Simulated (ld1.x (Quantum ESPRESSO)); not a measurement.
# Building the RRKJ potential for Pr (Z = 59) (PBE, fully relativistic).

```
Element                 : Pr
Generator               : ld1.x (Quantum ESPRESSO) 7.5
Type                    : norm-conserving RRKJ (Kleinman–Bylander form)
Functional              : PBE
Relativity              : fully relativistic
Frozen core             : [Kr]
Valence charge          : 23
Reference configuration : 4d10 4f3 5s2 5p6 5d0 6s2 6p0
Partial waves           : 5s (bound): rc 2.55 bohr; 5p (bound): rc 2.55 bohr; 4d (bound): rc 0.75 bohr; 4f (bound): rc 1.50 bohr
Local potential         : all-electron potential smoothed inside 1.30 bohr (lloc = -1)
Core correction         : Bessel-smoothed model core inside 0.70 bohr
rho0                    : 0.02
```

Open shells are filled in proportion to 2j + 1 (rel_dist='average').

Occupied shells without a wave of their own: 6s. They enter only through the test configuration that unscreens the potential, and ld1.x also counts them in the model core charge.

Does this generation succeed?

No. ld1.x (Quantum ESPRESSO) 7.5 stopped with "run_pseudo: Errors in PS-KS equation": the pseudo-atom solver did not find the valence states with the expected number of nodes, which is the usual sign of a ghost state. Before that it printed "Warning: n=2, l=0 expected 1 nodes, found 2".

Timing: the run behind this lasted 1.1 s of wall time on one thread (processor not recorded).
